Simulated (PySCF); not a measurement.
Isomers of C4H10BNO, mass 99.086 u with the commonest isotopes. Method: PBE0-D3(BJ)/def2-SVP geometry optimisation, gas phase in PySCF 2.14.0. One conformer each, none proved a minimum here; rigid rotors.

**Question.** Order these by rotational constant B, largest first.
A. `[CH3:1][B:2]([CH3:3])[NH:4][C:5]([CH3:6])=[O:7]` with B2–N4–C5–C6 180°
B. `[CH2:1]=[CH:2][CH2:3][O:4][BH:5][NH:6][CH3:7]` with C1–C2–C3–O4 -127°, C2–C3–O4–B5 -99°, C3–O4–B5–N6 175°, O4–B5–N6–C7 -1°
C. `[CH2:1]=[C:2]([CH3:3])[CH2:4][O:5][BH:6][NH2:7]` with C1–C2–C4–O5 -131°, C2–C4–O5–B6 -173°, C4–O5–B6–N7 0°
D. `[CH3:1][B:2]([CH3:3])[N:4]([CH3:5])[CH:6]=[O:7]` with B2–N4–C6–O7 180°

**Answer.** D (1924 MHz), A (1659 MHz), C (1321 MHz), B (1069 MHz).

**Question.** Order these by out-of-plane moment Σ m c² = (Ia + Ib − Ic)/2, smallest first.
A. `[CH3:1][B:2]([CH3:3])[N:4]([CH3:5])[CH:6]=[O:7]` with B2–N4–C6–O7 180°
B. `[CH2:1]=[C:2]([CH3:3])[CH2:4][O:5][BH:6][NH2:7]` with C1–C2–C4–O5 -131°, C2–C4–O5–B6 -173°, C4–O5–B6–N7 0°
C. `[CH3:1][C:2]#[N+:3][BH2-:4][CH2:5][O:6][CH3:7]` with N3–B4–C5–O6 -53°, B4–C5–O6–C7 -177°
D. `[CH2:1]=[CH:2][CH2:3][O:4][BH:5][NH:6][CH3:7]` with C1–C2–C3–O4 -127°, C2–C3–O4–B5 -99°, C3–O4–B5–N6 175°, O4–B5–N6–C7 -1°

**Answer.** A (4.74 u·Å²), C (11.15 u·Å²), B (17.24 u·Å²), D (21.61 u·Å²).

**Question.** Order these by rotational constant A, smallest first.
A. `[CH3:1][B:2]([CH3:3])[NH:4][C:5]([CH3:6])=[O:7]` with B2–N4–C5–C6 180°
B. `[CH3:1][C:2]#[N+:3][BH2-:4][CH2:5][O:6][CH3:7]` with N3–B4–C5–O6 -53°, B4–C5–O6–C7 -177°
C. `[CH3:1][B:2]([CH3:3])[N:4]([CH3:5])[CH:6]=[O:7]` with B2–N4–C6–O7 180°
D. `[CH2:1]=[C:2]([CH3:3])[CH2:4][O:5][BH:6][NH2:7]` with C1–C2–C4–O5 -131°, C2–C4–O5–B6 -173°, C4–O5–B6–N7 0°
E. `[CH2:1]=[CH:2][CH2:3][O:4][BH:5][NH:6][CH3:7]` with C1–C2–C3–O4 -127°, C2–C3–O4–B5 -99°, C3–O4–B5–N6 175°, O4–B5–N6–C7 -1°

**Answer.** C (3999 MHz), B (4378 MHz), A (4625 MHz), D (6202 MHz), E (7399 MHz).

```csv
SMILES,point group,Ia (u·Å²),Ib (u·Å²),Ic (u·Å²),κ,μa (D),μb (D),μc (D)
CB(C)N(C)C=O,–,126.39,262.73,379.65,-0.56,2.61,0.48,0.01
CB(C)NC(C)=O,near Cs,109.27,304.60,404.53,-0.76,0.02,3.29,0.00
C=C(C)COBN,C1,81.49,382.55,429.55,-0.94,0.80,1.61,1.76
C=CCOBNC,C1,68.31,472.66,497.74,-0.98,0.57,0.02,0.27
CC#[N+][BH2-]COC,C1,115.44,385.31,478.44,-0.85,4.87,4.12,1.16
```

Timing: 5 timed runs behind this (PBE0-D3(BJ)/def2-SVP geometry optimisation; inputs of 17 atoms) took 81 s to 5 min of wall time each (median 2 min), on one thread of Arm Neoverse N1 or Intel Xeon at 2.5 GHz (where recorded). Some hosts were shared with other jobs, which can slow a run.
